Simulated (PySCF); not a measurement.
# Do core-level shifts follow atomic charges?

Species: BeMe(CCH), C3H4Be.
Geometry (PBE0-D3(BJ)/def2-SVP, Å), atoms numbered from 1 in this order:
```
atom  x, y, z in Å
Be1    0.002    0.002    0.064
C2    -0.006   -0.018    1.734
H3    -0.847    0.562    2.156
H4     0.917    0.409    2.165
H5    -0.097   -1.042    2.139
C6     0.005    0.016   -1.579
C7     0.011    0.030   -2.801
H8     0.015    0.041   -3.878
```

Binding energies: PySCF 2.14.0, delta-SCF UKS SCAN, pcX-2 on the ionised atom, pcseg-1 elsewhere, spin-free X2C. Charges: PBE0/pcSseg-1 ground-state density, for the ionised atom.

| atom | environment | C 1s (eV) | Mulliken (e) | IAO (e) | Hirshfeld (e) | ESP (e) |
| --- | --- | --- | --- | --- | --- | --- |
| C2 | carbon bonded to Be and 3 H | 289.74 | -0.776 | -1.108 | -0.285 | -0.940 |
| C6 | carbon bonded to Be and C | 290.04 | -0.296 | -0.736 | -0.229 | -0.522 |
| C7 | carbon bonded to C and H | 290.67 | -0.103 | -0.188 | -0.089 | -0.188 |

Question: Give the correlation coefficient and slope of binding energy on charge for each scheme.

Answer: Hirshfeld: r = 1.00, slope 4.7 eV per e; IAO: r = 1.00, slope 1.0 eV per e; ESP: r = 0.96, slope 1.2 eV per e; Mulliken: r = 0.90, slope 1.2 eV per e. On 3 points no scheme stands out.

Question: The point-charge model writes a binding energy as kq + V + constant, with V the potential of the other atoms' charges at the site. What does it give with the Hirshfeld charges?

Answer: V = Σ 14.40 eV Å × q/r over all other atoms: +3.77 eV at C2, +2.24 eV at C6, +0.03 eV at C7. Fitting binding energy − V to q gives k = 23.2 eV per e and leaves an rms residual of 0.22 eV, against 0.01 eV for the fit on q alone. The model has no term for differences in relaxation between sites.

Spin contamination (⟨S²⟩ against 0.75 for a pure doublet) is marked for C 1s of C6 (0.86) and C 1s of C7 (0.88), which makes these values less certain. Isolated species at its PBE0-D3(BJ)/def2-SVP geometry, gas phase.

Of two timed runs behind this (inputs of 8 atoms), the shorter took 3.6 s of wall time and the longer 11 s, on one thread (processor not recorded). For example: PBE0/pcSseg-1 NMR shielding, 3.6 s.
